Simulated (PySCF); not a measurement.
Unknown compound

The spectra below were simulated for a compound C5H4FN3.

1H NMR (600 MHz, computed): δ 9.21 (m, 1H), 7.95 (m, 1H), 7.19 (m, 1H), 6.61 (m, 1H).

13C{1H} NMR (computed): δ 180.0 (C), 179.7 (C), 176.3 (CH), 143.2 (CH), 142.7 (CH2).

PySCF calculation with shielding tensors at PBE0/pcSseg-1 (GIAO) and geometry from GFN2-xTB; a single conformation, no relativistic terms, isolated molecule.

Shifts are taken against calculated references (same method and geometry level): 1H (σ = 31.72 ppm) and 13C (σ = 186.93 ppm) vs TMS.

Q: What is the structure?

A: 
1. The formula gives 5 degrees of unsaturation (1 ring in the answer).
2. 5 carbon signals for 5 carbons: no two carbons are equivalent.
3. Carbon types of the structure: 2 × C, 2 × CH, 1 × CH2, which accounts for all hydrogens.
4. δC 180.0: substituted aromatic carbon next to a ring nitrogen.
5. δC 179.7: aromatic carbon bearing fluorine; σ withdrawal by the attached heteroatom moves it downfield of the ring CH carbons.
6. δC 176.3: aromatic CH between two ring heteroatoms.
7. δC 143.2: alkene CH; as expected for a trigonal carbon in a double bond.
8. δC 142.7: terminal =CH2 carbon; as expected for a trigonal carbon in a double bond.
9. δH 9.21: hydrogen on an aromatic CH between two ring heteroatoms; ring-current deshielding.
10. δH 7.19: hydrogen on an alkene CH; attached to an sp2 carbon and in the plane of the double bond.

The compound is SMILES C=Cc1ncnc(F)n1.

This is the structure that produced the data.

Splittings by 19F in the carbon and heteronuclear signals aren't shown, as no couplings were computed. Shifts are as computed. Against solution values, carbons near 30 ppm lie about +3 ppm off and those near 130 ppm about +5 ppm. Of 1309 compounds with measured shifts, 239 miss one by over three times the rms of a fit or turn the order of signals round; such compounds aren't used in these exercises. No couplings were computed; multiplicities are counted from neighbouring protons, with m where these are inequivalent, close in shift, in a saturated or five-membered ring or joined by F or P, and br s for small geminal =CH2 splittings.

Timing: the PBE0/pcSseg-1 NMR shielding run behind this (13 atoms in its input) needed 17 s (wall time) on one thread of Arm Neoverse V2, with a peak memory of 0.76 GiB. The host was shared, so the time is rough.
